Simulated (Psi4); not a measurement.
C3H8BN, singlet, geometry from GFN2-xTB, atoms displaced at random by about 0.08 Å a coordinate; PBE0/6-31G, gradient (Psi4).

Input for Psi4:
```
memory 2 GB

molecule {
0 1
B     0.88119103   -1.22236136   -0.69248536
H     1.48107860   -1.90224679    0.24415855
H     1.67379924   -0.81465331   -1.39914514
C    -0.51519150   -1.76772781   -1.23841019
H    -0.99298276   -1.25942853   -1.96065682
H    -1.20863104   -2.19075361   -0.49362542
H    -0.27964808   -2.69906716   -1.90055734
C    -0.39782680    2.18366820    1.30452500
C    -0.05742726    1.01105961    0.71031053
N     0.34401007    0.01181380    0.17587943
H    -1.54476796    1.85765144    1.46382673
H    -0.48575524    3.01886783    0.80139453
H     0.03557425    2.26618089    2.25225097
symmetry c1
no_reorient
no_com
}

set {
  basis 6-31g
}

gradient('pbe0')
print_variables()
```

**Question.** Write the output that Psi4 gives for this input, abridged.

**Answer.** 
```
gradient() will perform analytic gradient computation.

   => Loading Basis Set <=

    Name: 6-31G
    Role: ORBITAL
    Keyword: BASIS

         ---------------------------------------------------------
                                   SCF
               by Justin Turney, Rob Parrish, Andy Simmonett
                          and Daniel G. A. Smith
                              RKS Reference
         ---------------------------------------------------------

  ==> Geometry <==

    Molecular point group: c1
    Full point group: C1

    Geometry (in Angstrom), charge = 0, multiplicity = 1:

       Center              X                  Y                   Z               Mass
    ------------   -----------------  -----------------  -----------------  -----------------
         B            0.881191030000    -1.222361360000    -0.692485360000    11.009305360000
         H            1.481078600000    -1.902246790000     0.244158550000     1.007825032230
         H            1.673799240000    -0.814653310000    -1.399145140000     1.007825032230
         C           -0.515191500000    -1.767727810000    -1.238410190000    12.000000000000
         H           -0.992982760000    -1.259428530000    -1.960656820000     1.007825032230
         H           -1.208631040000    -2.190753610000    -0.493625420000     1.007825032230
         H           -0.279648080000    -2.699067160000    -1.900557340000     1.007825032230
         C           -0.397826800000     2.183668200000     1.304525000000    12.000000000000
         C           -0.057427260000     1.011059610000     0.710310530000    12.000000000000
         N            0.344010070000     0.011813800000     0.175879430000    14.003074004430
         H           -1.544767960000     1.857651440000     1.463826730000     1.007825032230
         H           -0.485755240000     3.018867830000     0.801394530000     1.007825032230
         H            0.035574250000     2.266180890000     2.252250970000     1.007825032230

  Running in c1 symmetry.

  Rotational constants: A =      0.56663  B =      0.07374  C =      0.06794 [cm^-1]
  Rotational constants: A =  16987.19529  B =   2210.79934  C =   2036.93197 [MHz]
  Nuclear repulsion =  150.563793636355399

  Charge       = 0
  Multiplicity = 1
  Electrons    = 38
  Nalpha       = 19
  Nbeta        = 19

  ==> Algorithm <==

  SCF Algorithm Type is DF.
  DIIS enabled.
  MOM disabled.
  Fractional occupation disabled.
  Guess Type is SAD.
  Energy threshold   = 1.00e-08
  Density threshold  = 1.00e-08
  Integral threshold = 1.00e-12

  ==> Primary Basis <==

  Basis Set: 6-31G
    Blend: 6-31G
    Number of shells: 41
    Number of basis functions: 61
    Number of Cartesian functions: 61
    Spherical Harmonics?: false
    Max angular momentum: 1

  ==> DFT Potential <==

   => LibXC <=

    Version 7.1.2
    S. Lehtola, C. Steigemann, M. J. T. Oliveira, and M. A. L. Marques,  SoftwareX 7, 1–5 (2018) (10.1016/j.softx.2017.11.002)

   => Composite Functional: PBE0 <=

    PBE0 Hyb-GGA Exchange-Correlation Functional

    C. Adamo and V. Barone,  J. Chem. Phys. 110, 6158 (1999) (10.1063/1.478522)
    M. Ernzerhof and G. E. Scuseria,  J. Chem. Phys. 110, 5029 (1999) (10.1063/1.478401)

    Deriv               =              1
    GGA                 =           TRUE
    Meta                =          FALSE

    Exchange Hybrid     =           TRUE
    MP2 Hybrid          =          FALSE

   => Exchange Functionals <=

    0.7500   Perdew, Burke & Ernzerhof

   => Exact (HF) Exchange <=

    0.2500               HF

   => Correlation Functionals <=

    1.0000   Perdew, Burke & Ernzerhof

   => LibXC Density Thresholds  <==

    XC_HYB_GGA_XC_PBEH:  1.00E-15

   => Molecular Quadrature <=

    Radial Scheme          =       TREUTLER
    Pruning Scheme         =           NONE
    Nuclear Scheme         =       TREUTLER

    Blocking Scheme        =         OCTREE
    BS radius alpha        =              1
    Pruning alpha          =              1
    Radial Points          =             75
    Spherical Points       =            302
    Total Points           =         278119
    Total Blocks           =           2088
    Max Points             =            256
    Max Functions          =             60
    Weights Tolerance      =       1.00E-15

   => Loading Basis Set <=

    Name: (6-31G AUX)
    Role: JKFIT
    Keyword: DF_BASIS_SCF

  ==> Integral Setup <==

  SCF_SUBTYPE=INCORE selected. In-core MEM_DF algorithm will be used.
  Using in-core AOs.

  ==> MemDFJK: Density-Fitted J/K Matrices <==

    J tasked:                   Yes
    K tasked:                   Yes
    wK tasked:                   No
    Algorithm:                 Core
    Schwarz Cutoff:           1E-12
    Mask sparsity (%):       2.5262
    Fitting Condition:        1E-10

   => Auxiliary Basis Set <=

  Basis Set: (6-31G AUX)
    Blend: CC-PVDZ-JKFIT
    Number of shells: 192
    Number of basis functions: 605
    Number of Cartesian functions: 605
    Spherical Harmonics?: false
    Max angular momentum: 3

  Minimum eigenvalue in the overlap matrix is 1.7013299140E-03.
  Reciprocal condition number of the overlap matrix is 3.4316047220E-04.
    Using symmetric orthogonalization.

  ==> Pre-Iterations <==

  SCF Guess: Superposition of Atomic Densities via on-the-fly atomic UHF (no occupation information).

   -------------------------
    Irrep   Nso     Nmo
   -------------------------
     A         61      61
   -------------------------
    Total      61      61
   -------------------------

  ==> Iterations <==

                           Total Energy        Delta E     RMS |[F,P]|

   @DF-RKS iter SAD:  -197.63496586376957   -1.97635e+02   0.00000e+00
   @DF-RKS iter   1:  -197.98010253725226   -3.45137e-01   1.33362e-02 DIIS/ADIIS
   @DF-RKS iter   2:  -197.53708346259646    4.43019e-01   1.99001e-02 DIIS/ADIIS
   @DF-RKS iter   3:  -198.27353958343227   -7.36456e-01   6.40888e-03 DIIS/ADIIS
[...]
  @DF-RKS Final Energy:  -198.34649864325036
    Total Energy =                       -198.3464986432503565
[...]
 ------------------------------------------------------------------------------------

 L = 1.  Multiply by 2.5417464519 to convert [e a0] to [Debye]
 Dipole X            :         -0.3656905           -0.6235732           -0.9892637
 Dipole Y            :          0.7384672            1.5296210            2.2680881
 Dipole Z            :         -1.5129715            2.7116196            1.1986481
 Magnitude           :                                                    2.7494770

 ------------------------------------------------------------------------------------

         ------------------------------------------------------------
                                   SCF GRAD
                          Rob Parrish, Justin Turney,
                       Andy Simmonett, and Alex Sokolov
         ------------------------------------------------------------

  ==> Geometry <==

    Molecular point group: c1
    Full point group: C1

    Geometry (in Angstrom), charge = 0, multiplicity = 1:

       Center              X                  Y                   Z               Mass
    ------------   -----------------  -----------------  -----------------  -----------------
         B            0.881191030000    -1.222361360000    -0.692485360000    11.009305360000
         H            1.481078600000    -1.902246790000     0.244158550000     1.007825032230
         H            1.673799240000    -0.814653310000    -1.399145140000     1.007825032230
         C           -0.515191500000    -1.767727810000    -1.238410190000    12.000000000000
         H           -0.992982760000    -1.259428530000    -1.960656820000     1.007825032230
         H           -1.208631040000    -2.190753610000    -0.493625420000     1.007825032230
         H           -0.279648080000    -2.699067160000    -1.900557340000     1.007825032230
         C           -0.397826800000     2.183668200000     1.304525000000    12.000000000000
         C           -0.057427260000     1.011059610000     0.710310530000    12.000000000000
         N            0.344010070000     0.011813800000     0.175879430000    14.003074004430
         H           -1.544767960000     1.857651440000     1.463826730000     1.007825032230
         H           -0.485755240000     3.018867830000     0.801394530000     1.007825032230
         H            0.035574250000     2.266180890000     2.252250970000     1.007825032230

  Nuclear repulsion =  150.563793636355399

  ==> Basis Set <==

  Basis Set: 6-31G
    Blend: 6-31G
    Number of shells: 41
    Number of basis functions: 61
    Number of Cartesian functions: 61
    Spherical Harmonics?: false
    Max angular momentum: 1

  ==> DFJKGrad: Density-Fitted SCF Gradients <==

    Gradient:                    1
    J tasked:                  Yes
    K tasked:                  Yes
    wK tasked:                  No
    Integrals threads:           1
    Schwarz Cutoff:          1E-12
    Fitting Condition:       1E-10

   => Auxiliary Basis Set <=

  Basis Set: (6-31G AUX)
    Blend: CC-PVDZ-JKFIT
    Number of shells: 192
    Number of basis functions: 605
    Number of Cartesian functions: 605
    Spherical Harmonics?: false
    Max angular momentum: 3

  ==> DFT Potential <==

   => LibXC <=

    Version 7.1.2
    S. Lehtola, C. Steigemann, M. J. T. Oliveira, and M. A. L. Marques,  SoftwareX 7, 1–5 (2018) (10.1016/j.softx.2017.11.002)

   => Composite Functional: PBE0 <=

    PBE0 Hyb-GGA Exchange-Correlation Functional

    C. Adamo and V. Barone,  J. Chem. Phys. 110, 6158 (1999) (10.1063/1.478522)
    M. Ernzerhof and G. E. Scuseria,  J. Chem. Phys. 110, 5029 (1999) (10.1063/1.478401)

    Deriv               =              1
    GGA                 =           TRUE
    Meta                =          FALSE

    Exchange Hybrid     =           TRUE
    MP2 Hybrid          =          FALSE

   => Exchange Functionals <=

    0.7500   Perdew, Burke & Ernzerhof

   => Exact (HF) Exchange <=

    0.2500               HF

   => Correlation Functionals <=

    1.0000   Perdew, Burke & Ernzerhof

   => LibXC Density Thresholds  <==

    XC_HYB_GGA_XC_PBEH:  1.00E-15

   => Molecular Quadrature <=

    Radial Scheme          =       TREUTLER
    Pruning Scheme         =           NONE
    Nuclear Scheme         =       TREUTLER

    Blocking Scheme        =         OCTREE
    BS radius alpha        =              1
    Pruning alpha          =              1
    Radial Points          =             75
    Spherical Points       =            302
    Total Points           =         278119
    Total Blocks           =           2088
    Max Points             =            256
    Max Functions          =             60
    Weights Tolerance      =       1.00E-15

  -Total Gradient:
     Atom            X                  Y                   Z
    ------   -----------------  -----------------  -----------------
       1        0.025423838562     0.015778340668    -0.062167463137
       2        0.015529311149    -0.008056458305     0.021649234949
       3       -0.022383775760    -0.016491465171     0.026808276624
       4       -0.042702262232     0.103000536721    -0.009481384546
       5        0.041031465629    -0.057970891251     0.044861131792
       6       -0.001811374076    -0.009372003467    -0.000412276369
       7       -0.000567881079    -0.016591032415    -0.022742047242
       8        0.100372418645     0.068822951429    -0.068532060232
       9       -0.080056895806     0.128051827154     0.089001877619
      10        0.017787025294    -0.082261966716    -0.036678706976
      11       -0.033056359969    -0.027282212432    -0.010154678542
      12       -0.005290968157    -0.086679783443     0.059798191632
      13       -0.014263794674    -0.010965492210    -0.031953136179

  Variable Map:
  ----------------------------------------------------------------------------
[...]
  Array Variable Map:
  ----------------------------------------------------------------------------
[...]
[...]
```
